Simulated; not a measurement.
C2H3AlN, SMILES `[C-]#[N+][Al-][CH3]` (lower singlet) (charge -1, multiplicity 1). This singlet lies 1.21 eV below the relaxed triplet at the level frozen-core CCSD(T)/aug-cc-pVTZ // PBE0-D3(BJ)/def2-TZVPD.

Cartesian coordinates (Å):
SMILES: [Al-]([N+]#[C-])[CH3]
```xyz
7

C      2.7480    -0.0260     0.9525
N      1.8189    -0.3219     0.3071
Al     0.4123    -0.9561    -0.8941
C     -1.0419     0.1567    -0.0100
H     -1.1280    -0.1050     1.0550
H     -0.7826     1.2249    -0.0504
H     -2.0267     0.0274    -0.4732
```
Charge -1, spin multiplicity 1.

The restricted HF start is unstable towards unrestricted orbitals.

Task: Give the natural occupations of the active orbitals, the CASSCF energy and the corrected energy for frozen-core fic-MRCISD+Q@CASSCF(6e,6o)/aug-cc-pVTZ // PBE0-D3(BJ)/def2-TZVPD.

Result: 
The natural occupations is 1.98, 1.95, 1.95, 0.05, 0.05, 0.02. The CASSCF energy comes out as -374.0324 Ha and the corrected energy is -374.5621 Ha. The weight of the reference is 0.868.
